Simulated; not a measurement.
`BC[SiH2]N=C=C` and `C=C=N[SiH2]Cl` differ in one atom or group.

PBE0-D4/def2-TZVP geometries, multiplicity 1. Each molecule was computed in one conformer, which needn't be the lowest.

```
                                        property  `BC[SiH2]N=C=C`
               LUMO energy (PBE/def2-TZVPP) / eV            -2.30
           HOMO–LUMO gap (B3LYP/def2-TZVPP) / eV             4.81
           LUMO energy (ωB97M-V/def2-TZVPP) / eV             0.58
  size of the dipole moment (PBE/def2-TZVPP) / D             1.58
             HOMO–LUMO gap (PBE/def2-TZVPP) / eV             3.12
size of the dipole moment (B3LYP/def2-TZVPP) / D             1.55
```

(1) What does the change do to each property? (An estimate is asked.)

## Answers

(1) The calculation gave: 
```json
{"property": "LUMO energy (PBE/def2-TZVPP) / eV", "`C=C=N[SiH2]Cl`": "-1.85", "shift": "0.45"}
{"property": "HOMO–LUMO gap (B3LYP/def2-TZVPP) / eV", "`C=C=N[SiH2]Cl`": "5.52", "shift": "0.71"}
{"property": "LUMO energy (ωB97M-V/def2-TZVPP) / eV", "`C=C=N[SiH2]Cl`": "1.39", "shift": "0.81"}
{"property": "size of the dipole moment (PBE/def2-TZVPP) / D", "`C=C=N[SiH2]Cl`": "0.43", "shift": "-1.15"}
{"property": "HOMO–LUMO gap (PBE/def2-TZVPP) / eV", "`C=C=N[SiH2]Cl`": "3.79", "shift": "0.67"}
{"property": "size of the dipole moment (B3LYP/def2-TZVPP) / D", "`C=C=N[SiH2]Cl`": "0.44", "shift": "-1.11"}
```

With PBE0 the HOMO falls by 0.25 eV and the LUMO rises by 0.52 eV, so the gap widens by about 0.77 eV. PBE moves the HOMO by -0.22 eV and ωB97M-V by -0.24 eV. Dipoles are sizes alone; their direction can turn.

B3LYP here is the variant with VWN-RPA as its local correlation; programs differ in this.

Positive LUMOs are unbound, so they and the gaps depend on the basis.

Wall-clock times of runs on species here (9 to 14 atoms): PBE0-D4/def2-TZVPP single point (2 runs), 2.1 to 4.4 s each; wB97M-V/def2-TZVPP single point (2 runs), 6 to 17 s each; PBE0-D4/def2-TZVP relaxation (2 runs), 26 s to 1.7 min each. They ran on 4 threads of Arm Neoverse V1 or Intel Xeon Platinum 8488C. The hosts were shared with other jobs. The program was a development build.
